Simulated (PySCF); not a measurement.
Numbering as in the mapped SMILES `[F:1][C:2]([F:3])([F:4])[SiH2:5][CH2:6][GeH3:7]`; H(Xn) means a hydrogen on atom n.

Geometry: PBE0-D3(BJ)/def2-SVP; GIAO absolute shieldings from PySCF 2.14, gas phase, non-relativistic, averaged over equivalent atoms.

At KT3/pcSseg-1 (185 basis functions, 55 s wall time on 1 thread of an Arm Neoverse N1, shared host):
```
   atoms  σ (ppm)
F1/F3/F4    232.4
      C2     49.6
      C6    196.2
     Si5    406.0
     Ge7   1534.2
  H(Si5)    27.15
  H(Ge7)    27.42
   H(C6)    31.25
```

What do these become at PBE0/pcSseg-1?

Answers


```json
{"atoms": "F1/F3/F4", "σ at PBE0/pcSseg-1": "247.0", "change": "+14.6"}
{"atoms": "C2", "σ at PBE0/pcSseg-1": "49.1", "change": "-0.5"}
{"atoms": "C6", "σ at PBE0/pcSseg-1": "201.0", "change": "+4.8"}
{"atoms": "Si5", "σ at PBE0/pcSseg-1": "388.5", "change": "-17.5"}
{"atoms": "Ge7", "σ at PBE0/pcSseg-1": "1546.3", "change": "+12.1"}
{"atoms": "H(Si5)", "σ at PBE0/pcSseg-1": "26.95", "change": "-0.20"}
{"atoms": "H(Ge7)", "σ at PBE0/pcSseg-1": "27.19", "change": "-0.23"}
{"atoms": "H(C6)", "σ at PBE0/pcSseg-1": "31.26", "change": "+0.01"}
```

The largest change is at Si5 (silicon bonded to 2 C, 2 H). Cost: 185 basis functions, 49 s wall time on 1 thread of an Arm Neoverse N1, shared host.

Relativistic effects, spin–orbit coupling among them, are left out; they matter for Ge and for the light atoms bonded to it.
